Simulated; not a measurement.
Program: an electronic-structure code. Geometries: PBE0-D4/def2-TZVP. ΔE: electronic, gas phase. CCSD(T)/CBS adds triple-zeta CCSD(T) − MP2 to the extrapolated MP2 energy (def2 sets, frozen cores). This one scheme is used for every species. Functionals use def2-TZVPP. B3LYP here is the variant with VWN-RPA as its local correlation; programs differ in this. Each species was taken in one conformer, which may not be the lowest.

`C[SiH2]N[SiH2]F` + `CB(O)S` → `CSB(C)O` + `F[SiH2]N[SiH3]`  (substitution at a C–Si bond)

```json
{"level": "PBE-D4", "ΔE (kcal/mol)": "13.5", "difference from CCSD(T)/CBS": "-0.4"}
{"level": "PBE0-D4", "ΔE (kcal/mol)": "14.0", "difference from CCSD(T)/CBS": "0.1"}
{"level": "B3LYP-D4", "ΔE (kcal/mol)": "13.6", "difference from CCSD(T)/CBS": "-0.3"}
{"level": "ωB97X-V", "ΔE (kcal/mol)": "13.6", "difference from CCSD(T)/CBS": "-0.3"}
{"level": "ωB97M-V", "ΔE (kcal/mol)": "14.3", "difference from CCSD(T)/CBS": "0.4"}
{"level": "r2SCAN", "ΔE (kcal/mol)": "14.3", "difference from CCSD(T)/CBS": "0.4"}
{"level": "MP2/def2-TZVPP", "ΔE (kcal/mol)": "14.0", "difference from CCSD(T)/CBS": "0.1"}
{"level": "SCS-MP2/def2-TZVPP", "ΔE (kcal/mol)": "13.4", "difference from CCSD(T)/CBS": "-0.5"}
{"level": "CCSD/def2-TZVPP", "ΔE (kcal/mol)": "14.3", "difference from CCSD(T)/CBS": "0.4"}
{"level": "CCSD(T)/def2-TZVPP", "ΔE (kcal/mol)": "14.0", "difference from CCSD(T)/CBS": "0.1"}
{"level": "HF/def2-QZVPP", "ΔE (kcal/mol)": "13.7", "difference from CCSD(T)/CBS": "-0.2"}
{"level": "MP2/def2-QZVPP", "ΔE (kcal/mol)": "13.9", "difference from CCSD(T)/CBS": "0.0"}
{"level": "SCS-MP2/def2-QZVPP", "ΔE (kcal/mol)": "13.3", "difference from CCSD(T)/CBS": "-0.6"}
{"level": "HF/CBS(def2)", "ΔE (kcal/mol)": "13.7", "difference from CCSD(T)/CBS": "-0.2"}
{"level": "MP2/CBS(def2)", "ΔE (kcal/mol)": "13.8", "difference from CCSD(T)/CBS": "-0.1"}
{"level": "CCSD/CBS(def2)", "ΔE (kcal/mol)": "14.1", "difference from CCSD(T)/CBS": "0.2"}
{"level": "CCSD(T)/CBS", "ΔE (kcal/mol)": "13.9", "difference from CCSD(T)/CBS": "0"}
```

Largest T1 diagnostic among the species: 0.012.

CCSD(T)/CBS has its own doubt, a few kJ/mol and more with outer-core shells, so smaller differences from it don't rank the levels.

Wall-clock times of runs on species here (9 to 13 atoms): PBE-D4/def2-TZVPP single point (4 runs), 1.7 to 3.3 s each on 2 to 4 threads; B3LYP-D4/def2-TZVPP single point (4 runs), 2.9 to 7 s each on 2 to 4 threads; B97M-V/def2-TZVPP single point (3 runs), 5.5 to 11 s each on 2 to 4 threads; CCSD(T)/def2-QZVPP single point, 13 s on one NVIDIA H100 GPU, with 2 threads; MP2/def2-QZVPP single point (3 runs), 15 to 34 s each on 2 to 4 threads; CCSD(T)/def2-TZVPP single point (4 runs), 2 s to 4.8 min each on 2 to 4 threads, plus one NVIDIA H100 GPU for one of the runs. They ran on AMD EPYC 7R13 or Arm Neoverse V1 (where recorded). Some hosts and some GPUs were shared, so the times are rough. The program was a development build.
